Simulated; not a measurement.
# Molecular dynamics of BClFH2N

input.yaml

```yaml
crystal:
  periodic: [false, false, false]
  atoms:
    - { symbol: B, position_ang: [-0.082973, -0.040739, -0.047258] }
    - { symbol: F, position_ang: [0.004378, -0.438242, 1.21908] }
    - { symbol: Cl, position_ang: [1.480622, 0.433082, -0.859473] }
    - { symbol: "N", position_ang: [-1.275206, 0.039117, -0.738521] }
    - { symbol: H, position_ang: [-2.062368, -0.495283, -0.376212] }
    - { symbol: H, position_ang: [-1.295409, 0.12383, -1.749966] }
basis:
  gaussian: { orbitals: def2-SVP }
hamiltonian:
  xc: pbe
md:
  timestep: 0.5
  n_steps: 100
  ensemble: nvt_langevin
  temperature: 300.0
  initial_velocities: maxwell_boltzmann
  seed: 334887
  friction: 0.05
```

Command:

```bash
$ dft run input.yaml --threads 1 --pin off --max-ram 2048MiB --backend cpu --events-out ev --progress --plain --runs-dir out
```

It goes on from the last frame of an earlier run, with new velocities.

Output, in part (one step line in 2, the closing report, with atoms numbered from 0):

```
md step     0: t =     0.00 fs  T =   250.0 K  F+E_penalty+E_count = -17424.22116988 eV  E_kin = 0.193890 eV  (26 SCF iters)
md step     2: t =     1.00 fs  T =   225.8 K  F+E_penalty+E_count = -17424.20164244 eV  E_kin = 0.175136 eV  (29 SCF iters)
md step     4: t =     2.00 fs  T =   207.2 K  F+E_penalty+E_count = -17424.19230282 eV  E_kin = 0.160700 eV  (29 SCF iters)
md step     6: t =     3.00 fs  T =   235.9 K  F+E_penalty+E_count = -17424.21696644 eV  E_kin = 0.182971 eV  (28 SCF iters)
md step     8: t =     4.00 fs  T =   319.2 K  F+E_penalty+E_count = -17424.23951853 eV  E_kin = 0.247565 eV  (29 SCF iters)
md step    10: t =     5.00 fs  T =   279.0 K  F+E_penalty+E_count = -17424.21906922 eV  E_kin = 0.216345 eV  (28 SCF iters)
md step    12: t =     6.00 fs  T =   226.1 K  F+E_penalty+E_count = -17424.15894405 eV  E_kin = 0.175340 eV  (29 SCF iters)
md step    14: t =     7.00 fs  T =   191.3 K  F+E_penalty+E_count = -17424.13378738 eV  E_kin = 0.148329 eV  (28 SCF iters)
md step    16: t =     8.00 fs  T =   187.6 K  F+E_penalty+E_count = -17424.14434102 eV  E_kin = 0.145494 eV  (29 SCF iters)
md step    18: t =     9.00 fs  T =   174.4 K  F+E_penalty+E_count = -17424.15256684 eV  E_kin = 0.135296 eV  (27 SCF iters)
md step    20: t =    10.00 fs  T =   176.6 K  F+E_penalty+E_count = -17424.12665187 eV  E_kin = 0.136994 eV  (29 SCF iters)
md step    22: t =    11.00 fs  T =   153.1 K  F+E_penalty+E_count = -17424.09588154 eV  E_kin = 0.118740 eV  (28 SCF iters)
md step    24: t =    12.00 fs  T =   136.0 K  F+E_penalty+E_count = -17424.07825606 eV  E_kin = 0.105483 eV  (29 SCF iters)
md step    26: t =    13.00 fs  T =   144.0 K  F+E_penalty+E_count = -17424.08309151 eV  E_kin = 0.111648 eV  (29 SCF iters)
md step    28: t =    14.00 fs  T =   176.3 K  F+E_penalty+E_count = -17424.10250813 eV  E_kin = 0.136714 eV  (29 SCF iters)
md step    30: t =    15.00 fs  T =   168.3 K  F+E_penalty+E_count = -17424.12414200 eV  E_kin = 0.130535 eV  (28 SCF iters)
md step    32: t =    16.00 fs  T =   147.2 K  F+E_penalty+E_count = -17424.13247601 eV  E_kin = 0.114164 eV  (28 SCF iters)
md step    34: t =    17.00 fs  T =   219.9 K  F+E_penalty+E_count = -17424.15006634 eV  E_kin = 0.170516 eV  (29 SCF iters)
md step    36: t =    18.00 fs  T =   253.1 K  F+E_penalty+E_count = -17424.17857189 eV  E_kin = 0.196290 eV  (29 SCF iters)
md step    38: t =    19.00 fs  T =   301.4 K  F+E_penalty+E_count = -17424.20480826 eV  E_kin = 0.233772 eV  (29 SCF iters)
md step    40: t =    20.00 fs  T =   356.5 K  F+E_penalty+E_count = -17424.22675233 eV  E_kin = 0.276482 eV  (28 SCF iters)
md step    42: t =    21.00 fs  T =   316.5 K  F+E_penalty+E_count = -17424.23004520 eV  E_kin = 0.245492 eV  (28 SCF iters)
md step    44: t =    22.00 fs  T =   280.7 K  F+E_penalty+E_count = -17424.21876190 eV  E_kin = 0.217734 eV  (28 SCF iters)
md step    46: t =    23.00 fs  T =   204.6 K  F+E_penalty+E_count = -17424.21473932 eV  E_kin = 0.158714 eV  (29 SCF iters)
md step    48: t =    24.00 fs  T =   127.2 K  F+E_penalty+E_count = -17424.20607023 eV  E_kin = 0.098633 eV  (29 SCF iters)
md step    50: t =    25.00 fs  T =   153.8 K  F+E_penalty+E_count = -17424.19438774 eV  E_kin = 0.119319 eV  (28 SCF iters)
md step    52: t =    26.00 fs  T =   134.1 K  F+E_penalty+E_count = -17424.18428661 eV  E_kin = 0.104027 eV  (28 SCF iters)
md step    54: t =    27.00 fs  T =   114.7 K  F+E_penalty+E_count = -17424.18830898 eV  E_kin = 0.088990 eV  (29 SCF iters)
md step    56: t =    28.00 fs  T =   135.0 K  F+E_penalty+E_count = -17424.20214408 eV  E_kin = 0.104676 eV  (28 SCF iters)
md step    58: t =    29.00 fs  T =   156.7 K  F+E_penalty+E_count = -17424.21127747 eV  E_kin = 0.121550 eV  (29 SCF iters)
md step    60: t =    30.00 fs  T =   129.4 K  F+E_penalty+E_count = -17424.22351075 eV  E_kin = 0.100355 eV  (29 SCF iters)
md step    62: t =    31.00 fs  T =   187.4 K  F+E_penalty+E_count = -17424.23379190 eV  E_kin = 0.145326 eV  (29 SCF iters)
md step    64: t =    32.00 fs  T =   187.6 K  F+E_penalty+E_count = -17424.23339500 eV  E_kin = 0.145508 eV  (28 SCF iters)
md step    66: t =    33.00 fs  T =   193.5 K  F+E_penalty+E_count = -17424.23253989 eV  E_kin = 0.150084 eV  (28 SCF iters)
md step    68: t =    34.00 fs  T =   221.2 K  F+E_penalty+E_count = -17424.23278955 eV  E_kin = 0.171550 eV  (29 SCF iters)
md step    70: t =    35.00 fs  T =   324.7 K  F+E_penalty+E_count = -17424.24292193 eV  E_kin = 0.251810 eV  (28 SCF iters)
md step    72: t =    36.00 fs  T =   281.9 K  F+E_penalty+E_count = -17424.23452401 eV  E_kin = 0.218644 eV  (29 SCF iters)
md step    74: t =    37.00 fs  T =   212.5 K  F+E_penalty+E_count = -17424.20823685 eV  E_kin = 0.164783 eV  (29 SCF iters)
md step    76: t =    38.00 fs  T =   276.6 K  F+E_penalty+E_count = -17424.20628518 eV  E_kin = 0.214556 eV  (27 SCF iters)
md step    78: t =    39.00 fs  T =   279.1 K  F+E_penalty+E_count = -17424.22155204 eV  E_kin = 0.216437 eV  (29 SCF iters)
md step    80: t =    40.00 fs  T =   261.2 K  F+E_penalty+E_count = -17424.22642626 eV  E_kin = 0.202565 eV  (29 SCF iters)
md step    82: t =    41.00 fs  T =   313.4 K  F+E_penalty+E_count = -17424.20807138 eV  E_kin = 0.243026 eV  (29 SCF iters)
md step    84: t =    42.00 fs  T =   228.0 K  F+E_penalty+E_count = -17424.16253389 eV  E_kin = 0.176804 eV  (29 SCF iters)
md step    86: t =    43.00 fs  T =   216.5 K  F+E_penalty+E_count = -17424.16084794 eV  E_kin = 0.167915 eV  (29 SCF iters)
md step    88: t =    44.00 fs  T =   236.3 K  F+E_penalty+E_count = -17424.18200400 eV  E_kin = 0.183293 eV  (29 SCF iters)
md step    90: t =    45.00 fs  T =   198.4 K  F+E_penalty+E_count = -17424.18892270 eV  E_kin = 0.153868 eV  (29 SCF iters)
md step    92: t =    46.00 fs  T =   179.5 K  F+E_penalty+E_count = -17424.18700369 eV  E_kin = 0.139249 eV  (29 SCF iters)
md step    94: t =    47.00 fs  T =   164.5 K  F+E_penalty+E_count = -17424.16933960 eV  E_kin = 0.127610 eV  (29 SCF iters)
md step    96: t =    48.00 fs  T =   117.5 K  F+E_penalty+E_count = -17424.16452979 eV  E_kin = 0.091163 eV  (29 SCF iters)
md step    98: t =    49.00 fs  T =   149.8 K  F+E_penalty+E_count = -17424.17142386 eV  E_kin = 0.116206 eV  (28 SCF iters)
md step   100: t =    50.00 fs  T =   187.1 K  F+E_penalty+E_count = -17424.17250479 eV  E_kin = 0.145121 eV  (27 SCF iters)
Total energy: -17424.17253223 eV, -640.3265300313 hartree
Atom 0 at    -0.091395    -0.127024    -0.155810 Å, force     0.283858     0.397113     0.531733 eV/Å
Atom 1 at    -0.016092    -0.497009     1.124057 Å, force     0.130236    -0.363023     0.340282 eV/Å
Atom 2 at     1.455999     0.415846    -0.900242 Å, force    -0.528073    -0.215049    -0.112621 eV/Å
Atom 3 at    -1.348028    -0.077950    -0.768983 Å, force    -0.259811     1.233047    -1.565629 eV/Å
Atom 4 at    -2.237421    -0.123010    -0.246851 Å, force     0.531723    -0.098750    -0.172959 eV/Å
Atom 5 at    -1.403392     0.515124    -1.640945 Å, force    -0.157932    -0.953338     0.979194 eV/Å
Dipole moment:    -0.546521     0.130038    -0.208728 e Å
```

All steps were run. The mean temperature of the second half is 32 % below the set value. A run of 0.05 ps of so small a system gives no equilibrium averages.

The same pairs are bonded in the first frame and the last. Pairs count as bonded within 1.25 times the sum of covalent radii (0.12 Å more for H–H).

Last frame:

```xyz
6
Properties=species:S:1:pos:R:3
B -0.091 -0.127 -0.156
F -0.016 -0.497 1.124
Cl 1.456 0.416 -0.900
N -1.348 -0.078 -0.769
H -2.237 -0.123 -0.247
H -1.403 0.515 -1.641
```

Time of the run: 2.8 min on 1 thread of AMD EPYC 7R43 64-Core Processor (Zen 3), on a shared host, peak memory 0.13 GiB.
